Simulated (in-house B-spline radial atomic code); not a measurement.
A radial electron density 4πr²n(r) was computed for an atom or ion in its tabulated ground configuration with a B-spline radial code for spherical atoms; method: Dirac-Kohn-Sham LC-wPBE, spherical fractional occupations, exact exchange averaged over the configuration. Columns: r (bohr), 4πr²n(r) (electrons per bohr), bar.

```
0.000189    6.249 #
0.000234    8.507 ##
 0.00029    11.44 ##
 0.00036    15.25 ###
0.000446    20.08 ####
0.000554    26.27 #####
0.000687    33.98 #######
0.000852    43.53 #########
 0.00106    55.37 ###########
 0.00131    69.06 ##############
 0.00162    85.01 ##################
 0.00202    103.6 #####################
  0.0025      123 #########################
  0.0031    142.5 #############################
 0.00384    160.3 #################################
 0.00477    174.1 ####################################
 0.00591    181.4 #####################################
 0.00733    180.9 #####################################
  0.0091    173.2 ####################################
  0.0113    162.3 #################################
   0.014    155.2 ################################
  0.0174    159.3 #################################
  0.0215    176.4 ####################################
  0.0267    199.6 #########################################
  0.0331    212.2 ############################################
  0.0411    202.9 ##########################################
  0.0509    181.6 #####################################
  0.0632    175.6 ####################################
  0.0783    196.5 #########################################
  0.0972    213.3 ############################################
    0.12    190.6 #######################################
   0.149    150.7 ###############################
   0.185    147.6 ##############################
    0.23    163.5 ##################################
   0.285      138 ############################
   0.354    85.96 ##################
   0.439    62.93 #############
   0.544    62.64 #############
   0.675    53.82 ###########
   0.837    37.55 ########
    1.04    23.93 #####
    1.29    13.52 ###
     1.6     5.76 #
    1.98    1.632 
    2.46   0.2653 
    3.05  0.02254 
    3.78 0.0008488 
    4.68 1.115e-05
```

(1) Which atom or ion is it?
A. Sg8+
B. Mt8+
C. Bh7+
D. Sg7+

Answers

(1) D. The area under the curve, ∫4πr²n dr = ∫r·4πr²n d(ln r) on this logarithmic grid, is 99 electrons, which only this option has. The configuration is [Rn] 5f13.

Time and hardware: the calculation behind this needed 19 s of wall time on one thread (processor not recorded).
